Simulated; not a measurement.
Reaction (ligand exchange at the Si–N bond): `CN([SiH3])[SiH2]F` + `NC(=O)S` → `O=C(S)N[SiH3]` + `CN[SiH2]F`

Calculated with an electronic-structure code (gas phase, PBE0-D4/def2-TZVP geometries, no zero-point term in ΔE). CCSD(T)/CBS adds triple-zeta CCSD(T) − MP2 to the extrapolated MP2 energy (def2 sets, frozen cores). DFT in def2-TZVPP. Each species was taken in one conformer, which may not be the lowest.

Problem. Is it downhill or uphill in electronic energy at CCSD(T)/CBS, and by how much? (Best estimate.)

Solution. The program gave: Downhill: ΔE = -3.8 kJ/mol.

Problem. What do these levels give: PBE-D4, PBE0-D4, ωB97X-V, ωB97M-V, B2PLYP, PBE, r2SCAN, HF/def2-TZVPP, MP2/def2-TZVPP, SCS-MP2/def2-TZVPP, CCSD(T)/def2-TZVPP, CCSD/CBS(def2)? (An estimate is asked.)

Solution. The calculation gave: PBE-D4 -1.6, PBE0-D4 -1.5, ωB97X-V -2.8, ωB97M-V -2.4, B2PLYP -5.1, PBE -3.9, r2SCAN -2.7, HF/def2-TZVPP -7.5, MP2/def2-TZVPP -2.6, SCS-MP2/def2-TZVPP -3.8, CCSD(T)/def2-TZVPP -3.5, CCSD/CBS(def2) -4.3 kJ/mol.

Largest T1 diagnostic among the species: 0.015.

The D4 term adds +3.8 kJ/mol with B3LYP and +2.0 kJ/mol with PBE0; it sums over pairs of atoms, weighted by their polarisabilities, and B3LYP, whose exchange is more repulsive, gets the larger term. In def2-TZVPP, CCSD(T) changes the Hartree–Fock value by +3.9 kJ/mol (the triples alone add +0.5 kJ/mol) and MP2 changes it by +4.8 kJ/mol.

B3LYP here is the variant with VWN-RPA as its local correlation; programs differ in this.

Wall times of runs on species here (7 to 13 atoms): PBE-D4/def2-TZVPP single point (4 runs), 1.8 to 3.2 s each on 2 to 4 threads; PBE0-D4/def2-TZVP vibrational analysis (2 runs), 62 s to 3.2 min each on 2 threads. They ran on various AMD EPYC, Arm Neoverse and Intel Xeon processors. The hosts were shared with other jobs. The program was a development build.
